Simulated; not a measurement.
Kinetic energies: the exact non-interacting value of the Kohn-Sham orbitals and orbital-free approximations, as 100 (|E| - |E exact|)/|E exact|, negative where the magnitude is too small. Species: Cm3+ [Rn] 5f7; Rh4+ [Kr] 4d5; Sn2+ [Kr] 4d10 5s2; Cd2+ [Kr] 4d10; Ag [Kr] 4d10 5s1. Calculated with a radial shooting solver on a logarithmic mesh with Libxc functionals: non-relativistic Kohn-Sham, r2SCAN, spin-polarised, spherical densities, point nucleus; meta-GGA in the generalised Kohn-Sham scheme. Every spin shell is full or empty, so the densities are truly spherical. Functionals are evaluated on that one density, not self-consistently.

| functional | Cm3+ | Rh4+ | Sn2+ | Cd2+ | Ag |
|---|---|---|---|---|---|
| exact (hartree) | 28391.1 | 4682.47 | 6022.31 | 5464.46 | 5197.89 |
| Thomas-Fermi | -4.33 | -5.44 | -5.28 | -5.34 | -5.38 |
| von Weizsacker | -66.69 | -56.87 | -58.41 | -57.86 | -57.57 |
| TF + vW | +28.98 | +37.68 | +36.31 | +36.80 | +37.05 |
| TF + vW/9 | -0.63 | -0.65 | -0.66 | -0.66 | -0.66 |
| TF + vW/5 | +2.33 | +3.18 | +3.04 | +3.09 | +3.11 |
| LC94 | +0.05 | +0.10 | +0.09 | +0.09 | +0.09 |
| APBEK | +0.07 | +0.16 | +0.14 | +0.14 | +0.15 |
| revAPBEK | +0.19 | +0.35 | +0.32 | +0.33 | +0.33 |
| Perdew 92 | -0.62 | -0.64 | -0.65 | -0.65 | -0.65 |
| Thakkar | -0.81 | -0.50 | -0.55 | -0.54 | -0.53 |
| Pearson | -0.77 | -0.93 | -0.90 | -0.91 | -0.92 |
| LKT | +14.89 | +20.08 | +19.22 | +19.53 | +19.68 |
| DePristo-Kress | -0.18 | -0.05 | -0.07 | -0.07 | -0.07 |
| Ernzerhof | -0.44 | -0.35 | -0.38 | -0.37 | -0.37 |

Run times: 5 timed runs behind this took 0.2 to 0.32 s of wall time each (median 0.22 s), on one thread (processor not recorded).
